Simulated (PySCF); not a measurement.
## Finite-field polarisability of O⁻ (oxygen, charge -1)

[He] 2s2 2p5, 2P determinant. All numbers are calculated (PySCF 2.14, the non-relativistic Hamiltonian (point nucleus), in aug-cc-pVTZ (5s4p3d2f, 46 functions)). Frozen: 1s2. Energy changes in a uniform field (μhartree):

| axis | F (au) | HF | MP2 | CCSD | CCSD(T) |
| --- | --- | --- | --- | --- | --- |
| x | 0.0049 | -100.380 | -118.033 | -115.622 | -119.062 |
| x | 0.0098 | -401.698 | -472.450 | -462.806 | -476.601 |
| y | 0.0038 | -99.256 | -119.495 | -118.493 | -124.639 |
| y | 0.0076 | -397.637 | -478.121 | -474.512 | -499.058 |

By symmetry the remaining axis equals y.

Question: Derive α along x at CCSD(T) from the two fields.

Answer: With ΔE = −αF²/2 − γF⁴/24, α = −(16 ΔE(F) − ΔE(2F))/(6F²) = 9.915 bohr³.

Question: And the mean polarisability at each level?

Answer: The components xx, yy, zz at CCSD(T) are 9.915, 17.26, 17.26, the third axis being equal by symmetry to one of the two computed. Means: HF 11.95, MP2 14.31, CCSD 14.15, CCSD(T) 14.81 bohr³.

The polarisability of an anion needs two sets of diffuse s and p functions; this basis lacks them, so these values show the method and not the converged property.
